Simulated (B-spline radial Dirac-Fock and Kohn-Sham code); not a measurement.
## Core and valence levels of No⁴⁴⁺

System: nobelium as No⁴⁴⁺, 1s2 2s2 2p6 3s2 3p6 3d10 4s2 4p6 4d10 4f12; nuclear rms radius 5.8989 fm (A = 259).

The computed values come from an atomic code on a B-spline grid: Dirac-Fock energy differences between relaxed states, corrected for Breit and QED terms. No correlation. Energies are counted from the vacuum level.

All terms are in eV, carry their sign (relaxation lowers the binding energy) and add up to the binding energy; ⟨r⟩ is the mean radius of the orbital in the initial state.

| subshell | −ε (Koopmans) | relaxation | Gaunt | retardation | QED | binding energy | ⟨r⟩ (bohr) |
| --- | --- | --- | --- | --- | --- | --- | --- |
| K (1s) | 152146.3 | -91.45 | -766.82 | 74.49 | -372.29 | 150990.2 | 0.012 |
| L1 (2s) | 31196.6 | -46.07 | -100.02 | 8.18 | -66.29 | 30992.4 | 0.048 |
| L2 (2p1/2) | 30237.3 | -52.58 | -166.44 | 14.23 | -9.12 | 30023.4 | 0.038 |
| L3 (2p3/2) | 23738.6 | -44.30 | -99.12 | 25.07 | -9.56 | 23610.7 | 0.050 |
| M1 (3s) | 9454.3 | -19.28 | -21.88 | 1.96 | -15.63 | 9399.5 | 0.125 |
| M2 (3p1/2) | 9015.2 | -20.98 | -35.23 | 2.46 | -2.70 | 8958.7 | 0.117 |
| M3 (3p3/2) | 7455.1 | -17.01 | -20.74 | 5.45 | -2.80 | 7420.0 | 0.137 |
| M4 (3d3/2) | 6784.1 | -20.55 | -16.16 | 1.73 | 0.86 | 6749.9 | 0.118 |
| M5 (3d5/2) | 6490.3 | -19.29 | -11.78 | 1.88 | 0.17 | 6461.3 | 0.123 |
| N1 (4s) | 3734.9 | -4.08 | -6.40 | 0.64 | -4.54 | 3720.5 | 0.266 |
| N2 (4p1/2) | 3529.1 | -4.35 | -9.91 | 0.74 | -0.75 | 3514.8 | 0.262 |
| N3 (4p3/2) | 3076.9 | -3.09 | -5.63 | 1.59 | -0.81 | 3069.0 | 0.296 |
| N4 (4d3/2) | 2755.8 | -3.52 | -3.97 | 0.44 | 0.21 | 2749.0 | 0.287 |
| N5 (4d5/2) | 2673.9 | -3.14 | -2.81 | 0.50 | 0.02 | 2668.5 | 0.297 |
| N6,7 (4f) | 2251.3 | -3.94 | -1.02 | 0.11 | 0.18 | 2246.6 | 0.278 |

For the deepest level, K (1s), the Breit terms make up -0.459 % of the binding energy, QED -0.247 % and orbital relaxation -0.061 %.

Spin-orbit splittings: 2p 6412.7 eV, 3p 1538.8 eV, 3d 288.6 eV, 4p 445.9 eV, 4d 80.50 eV.

Going to the tabulated ground configuration of the next ion removes an electron from N6,7 (4f), computed at 2246.6 eV. NIST lists 2110 ± 110 eV as the ionisation energy of this species (theoretical), -136.62 eV from the computed value. Where a p, d or f shell is open in either ion the computed value averages over both j values and all terms, while the table refers to the lowest levels; that difference holds spin-orbit splitting (largest in heavy or highly charged ions), term energies where several electrons share open shells, and correlation, and it can reach 10 % or more.
